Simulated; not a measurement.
Values are calculated unless marked as measured or tabulated.
Sg IV, configuration [Rn] 5f14 6d3.

Code: a radial shooting solver on a logarithmic mesh with Libxc functionals. Model: scalar-relativistic Kohn-Sham, r2SCAN, spin-polarised, spherical densities, finite nucleus; open shells are filled with parallel spins first (spin-orbit coupling, left out, can overturn this in heavy ions); meta-GGA in the generalised Kohn-Sham scheme; Fermi nuclear charge, rms radius 5.97 fm (estimated from 0.836 A^(1/3) + 0.57 fm).

Energy parts (hartree):
| part | energy |
|---|---|
| total | -40457.6443 |
| kinetic | 51259.3194 |
| electron-nucleus | -105673.3646 |
| Hartree | 14569.7187 |
| exchange-correlation | -613.3177 |

Orbitals (lengths in bohr, moments of r in powers of bohr; <r^-3> diverges for s and p1/2; r(max) is where P^2 peaks):
orbital,occ.,eigenvalue (hartree),<r^4>,r(max),<r^-3>
1s up,1,-6096.652,8.802e-08,0.006074,-
1s down,1,-6096.653,8.802e-08,0.006074,-
2s up,1,-1210.838,0.00001112,0.03812,-
2s down,1,-1210.834,0.00001112,0.03812,-
2p up,3,-943.8709,0.00001217,0.03432,89280
2p down,3,-943.8671,0.00001217,0.03432,89280
3s up,1,-320.6241,0.0003922,0.1093,-
3s down,1,-320.6241,0.0003922,0.1093,-
3p up,3,-248.5657,0.0005381,0.1160,22980
3p down,3,-248.5656,0.0005381,0.1160,22980
3d up,5,-199.3982,0.0004281,0.09582,2177
3d down,5,-199.3961,0.0004281,0.09582,2177
4s up,1,-89.54000,0.007422,0.2424,-
4s down,1,-89.53770,0.007422,0.2424,-
4p up,3,-66.10947,0.01133,0.2664,6507
4p down,3,-66.10796,0.01133,0.2664,6507
4d up,5,-47.28374,0.01386,0.2690,577.3
4d down,5,-47.28147,0.01386,0.2690,577.3
4f up,7,-29.03347,0.01326,0.2286,134.4
4f down,7,-29.03116,0.01326,0.2286,134.4
5s up,1,-22.52639,0.1152,0.4887,-
5s down,1,-22.51853,0.1153,0.4887,-
5p up,3,-14.92693,0.2016,0.5521,1743
5p down,3,-14.92108,0.2018,0.5522,1742
5d up,5,-8.26380,0.3673,0.6103,133.8
5d down,5,-8.25962,0.3664,0.6104,133.7
5f up,7,-2.14321,1.445,0.7020,19.75
5f down,7,-2.12793,1.354,0.7015,19.98
6s up,1,-4.42404,2.486,1.002,-
6s down,1,-4.39555,2.395,0.9994,-
6p up,3,-2.56795,6.403,1.221,291.0
6p down,3,-2.49601,6.007,1.211,304.5
6d up,3,-1.10734,29.77,1.653,12.43
6d down,0,-0.98821,30.69,1.620,13.09

The highest occupied level is 6d up at -30.132 eV. Spin moment in Bohr magnetons: 3. The density falls to 0.001 e/bohr^3 at r = 3.60 bohr. The spin density at the nucleus is -129.8 e/bohr^3 (1s 0.1, 2s -8.3, 3s 4.2, 4s 8.2, 5s 1.2, 6s -135.2). For comparison, the ionisation energy in NIST's Atomic Spectra Database is 35.5 eV (semi-empirical). In exact Kohn-Sham theory the highest level is minus the ionisation energy, but local and semilocal functionals leave it too shallow, through self-interaction and a potential that decays too fast; potentials with the right tail come closer. The electron density at the nucleus is 2.34e+07 e/bohr^3 (large components only).

The calculation behind this took 0.29 s on one thread (processor not recorded).
